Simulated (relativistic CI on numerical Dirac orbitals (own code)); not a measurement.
**Line list: Forbidden lines, Cf78+**

Computed by Dirac-Coulomb-Breit CI, orbitals from a KLI potential per configuration, QED by a radiative potential, unscaled Slater integrals (own radial code, finite nucleus).

Configuration list (outside the closed core [Ne]): 3s2 3p6 3d2, 3s2 3p5 3d3, 3s 3p6 3d3, 3s2 3p6 3d 4s, 3s2 3p6 3d 4p, 3s2 3p6 3d 4d, 3s2 3p5 3d2 4s, 3s2 3p6 3d 4f, 3s2 3p5 3d2 4p, 3s2 3p6 4s2, 3s2 3p5 3d2 4d, 3p6 3d4, 3p5 3d5, 3p5 3d4 4s. Double excitations out of closed p, d and f shells are left out; levels of such configurations are missing from the list, as are those of other unlisted configurations, and high levels can miss mixing partners. These lack a partner that the ground configuration has and come out too high: 3s2 3p5 3d2 4p, 3s2 3p5 3d2 4d.

| λ vac (nm) | Lower | Upper | Type | A (s⁻¹) | E lower (eV) | E upper (eV) |
| --- | --- | --- | --- | --- | --- | --- |
| 0.89271 | 3s2 3p5 3d3 3I°_7 [40] | 3s2 3p5 3d3 3I°_6 [105] | M1 | 1.29e+10 | 955.95 | 2344.81 |
| 0.89577 | 3s2 3p5 3d3 5G°_6 [38] | 3s2 3p5 3d3 3G°_5 [100] | M1 | 1.05e+10 | 947.36 | 2331.47 |
| 0.89848 | 3s2 3p5 3d3 5G°_5 [37] | 3s2 3p5 3d3 5G°_4 [98] | M1 | 5.42e+09 | 942.68 | 2322.61 |
| 0.89927 | 3s2 3p5 3d3 1G°_4 [51] | 3s2 3p5 3d3 3G°_3 [107] | M1 | 8.32e+09 | 978.85 | 2357.58 |
| 0.90023 | 3s2 3p5 3d3 3P°_1 [44] | 3s2 3p5 3d3 3P°_0 [102] | M1 | 4.45e+09 | 961.67 | 2338.92 |
| 0.90079 | 3s2 3p5 3d3 3D°_2 [45] | 3s2 3p5 3d3 3P°_0 [102] | E2 | 1.84e+09 | 962.53 | 2338.92 |
| 0.90362 | 3s2 3p5 3d3 3G°_5 [41] | 3s2 3p5 3d3 3G°_5 [100] | M1 | 3.02e+09 | 959.40 | 2331.47 |
| 0.90499 | 3s2 3p5 3d3 3H°_6 [48] | 3s2 3p5 3d3 3I°_6 [105] | E2 | 6.15e+08 | 974.80 | 2344.81 |
| 0.90499 | 3s2 3p5 3d3 3H°_6 [48] | 3s2 3p5 3d3 3I°_6 [105] | M1 | 6.71e+09 | 974.80 | 2344.81 |
| 0.90712 | 3s2 3p5 3d3 3G°_5 [71] | 3s2 3p5 3d3 3F°_4 [128] | M1 | 5.44e+09 | 1240.87 | 2607.66 |
| 0.90950 | 3s2 3p5 3d3 3G°_5 [41] | 3s2 3p5 3d3 5G°_4 [98] | M1 | 4.80e+09 | 959.40 | 2322.61 |
| 0.90998 | 3s2 3p5 3d3 3D°_3 [73] | 3s2 3p5 3d3 3F°_4 [128] | M1 | 3.15e+09 | 1245.17 | 2607.66 |
| 0.91198 | 3s2 3p5 3d3 3D°_1 [52] | 3s2 3p5 3d3 3P°_0 [102] | M1 | 9.20e+09 | 979.41 | 2338.92 |
| 0.91362 | 3s2 3p5 3d3 3F°_4 [47] | 3s2 3p5 3d3 3G°_5 [100] | M1 | 1.09e+09 | 974.41 | 2331.47 |
| 0.91388 | 3s2 3p5 3d3 3H°_6 [48] | 3s2 3p5 3d3 3G°_5 [100] | M1 | 1.17e+09 | 974.80 | 2331.47 |
| 0.91963 | 3s2 3p5 3d3 3F°_4 [47] | 3s2 3p5 3d3 5G°_4 [98] | M1 | 2.10e+09 | 974.41 | 2322.61 |
| 0.92913 | 3s2 3p5 3d3 1H°_5 [58] | 3s2 3p5 3d3 3I°_6 [105] | E2 | 5.34e+08 | 1010.40 | 2344.81 |
| 0.92913 | 3s2 3p5 3d3 1H°_5 [58] | 3s2 3p5 3d3 3I°_6 [105] | M1 | 2.15e+09 | 1010.40 | 2344.81 |
| 0.93410 | 3s2 3p5 3d3 1D°_2 [57] | 3s2 3p5 3d3 3P°_2 [101] | M1 | 4.99e+09 | 1010.08 | 2337.40 |
| 0.93851 | 3s2 3p5 3d3 1H°_5 [58] | 3s2 3p5 3d3 3G°_5 [100] | M1 | 2.80e+09 | 1010.40 | 2331.47 |
| 0.93939 | 3s2 3p5 3d3 3F°_4 [56] | 3s2 3p5 3d3 5G°_4 [98] | M1 | 1.71e+09 | 1002.78 | 2322.61 |
| 0.94274 | 3s2 3p5 3d3 3F°_4 [77] | 3s2 3p5 3d3 3F°_4 [128] | M1 | 7.33e+09 | 1292.51 | 2607.66 |
| 0.94645 | 3s2 3p5 3d3 3D°_3 [78] | 3s2 3p5 3d3 3F°_4 [128] | M1 | 2.53e+09 | 1297.66 | 2607.66 |
| 0.94833 | 3s2 3p5 3d3 3S°_1 [63] | 3s2 3p5 3d3 3P°_0 [102] | M1 | 7.06e+09 | 1031.53 | 2338.92 |
| 0.95617 | 3s2 3p5 3d3 1G°_4 [65] | 3s2 3p5 3d3 3G°_5 [100] | M1 | 1.95e+09 | 1034.79 | 2331.47 |
| 0.95688 | 3s2 3p5 3d3 3D°_3 [79] | 3s2 3p5 3d3 3F°_4 [128] | M1 | 2.81e+09 | 1311.94 | 2607.66 |
| 0.95815 | 3s2 3p5 3d3 3F°_3 [62] | 3s2 3p5 3d3 5G°_4 [98] | M1 | 2.41e+09 | 1028.62 | 2322.61 |
| 3.9762 | 3s2 3p6 3d2 3P_1 [6] | 3s2 3p6 3d2 1S_0 [13] | M1 | 3.00e+08 | 298.75 | 610.56 |
| 4.1321 | 3s2 3p6 3d2 3F_3 [3] | 3s2 3p6 3d2 1D_2 [12] | M1 | 3.28e+07 | 275.02 | 575.06 |
| 4.2728 | 3s2 3p6 3d2 3F_2 [1] | 3s2 3p6 3d2 3P_2 [4] | M1 | 8.71e+07 | 0.00 | 290.17 |
| 4.3310 | 3s2 3p6 3d2 3F_3 [3] | 3s2 3p6 3d2 3F_4 [11] | M1 | 1.85e+08 | 275.02 | 561.29 |
| 4.3520 | 3s2 3p6 3d2 3P_2 [4] | 3s2 3p6 3d2 1D_2 [12] | M1 | 1.51e+08 | 290.17 | 575.06 |
| 4.3807 | 3s2 3p5 3d3 5G°_5 [37] | 3s2 3p5 3d3 3H°_6 [70] | M1 | 1.50e+08 | 942.68 | 1225.71 |
| 4.4418 | 3s2 3p5 3d3 3H°_6 [18] | 3s2 3p5 3d3 3I°_7 [40] | M1 | 6.88e+07 | 676.82 | 955.95 |
| 4.4543 | 3s2 3p5 3d3 5G°_6 [38] | 3s2 3p5 3d3 3H°_6 [70] | M1 | 1.40e+08 | 947.36 | 1225.71 |
| 4.4744 | 3s2 3p5 3d3 5F°_3 [14] | 3s2 3p5 3d3 5F°_4 [36] | M1 | 1.89e+08 | 659.92 | 937.01 |
| 4.4870 | 3s2 3p6 3d2 3P_1 [6] | 3s2 3p6 3d2 1D_2 [12] | M1 | 6.65e+07 | 298.75 | 575.06 |
| 4.5083 | 3s2 3p6 3d2 3F_2 [1] | 3s2 3p6 3d2 3F_3 [3] | M1 | 1.90e+08 | 0.00 | 275.02 |
| 4.5258 | 3s2 3p5 3d3 1H°_5 [28] | 3s2 3p5 3d3 3H°_6 [48] | M1 | 4.69e+07 | 700.85 | 974.80 |
| 4.5829 | 3s2 3p5 3d3 3H°_6 [18] | 3s2 3p5 3d3 5G°_6 [38] | M1 | 1.20e+08 | 676.82 | 947.36 |
| 4.6089 | 3s2 3p5 3d3 3G°_5 [20] | 3s2 3p5 3d3 5G°_6 [38] | M1 | 3.86e+07 | 678.35 | 947.36 |
| 4.6501 | 3s2 3p6 3d2 1G_4 [5] | 3s2 3p6 3d2 3F_4 [11] | M1 | 5.87e+07 | 294.66 | 561.29 |
| 4.6556 | 3s2 3p5 3d3 3G°_5 [41] | 3s2 3p5 3d3 3H°_6 [70] | M1 | 4.07e+07 | 959.40 | 1225.71 |
| 4.7312 | 3s2 3p6 3d2 3P_0 [2] | 3s2 3p6 3d2 3P_1 [6] | M1 | 1.06e+08 | 36.69 | 298.75 |
| 5.0296 | 3s2 3p5 3d3 1H°_5 [28] | 3s2 3p5 3d3 5G°_6 [38] | M1 | 3.09e+07 | 700.85 | 947.36 |

Terms are leading LS components. Brackets give the number of a level in order of energy, since labels repeat. The list gives strong lines, with weight on those to low levels, among the lowest 200 of 1552 levels, so that lines to higher ones, which can be the strongest, are missing. Levels whose partners in the same complex of configurations lie outside the list can be far off, and so can their lines. Rates are taken at the computed energies, electric ones in the length gauge.

At this charge energies of transitions that change n are usually good to better than 1 %, and those within a shell (Δn = 0) to a few per cent.

LS names give the leading component of a level, which can be under half, so a name can repeat, a term be missing and a line seem to break the LS rules.

The run behind this needed 1.7 s on one thread of Arm Neoverse N1. The host was shared with other jobs, which can slow a run.
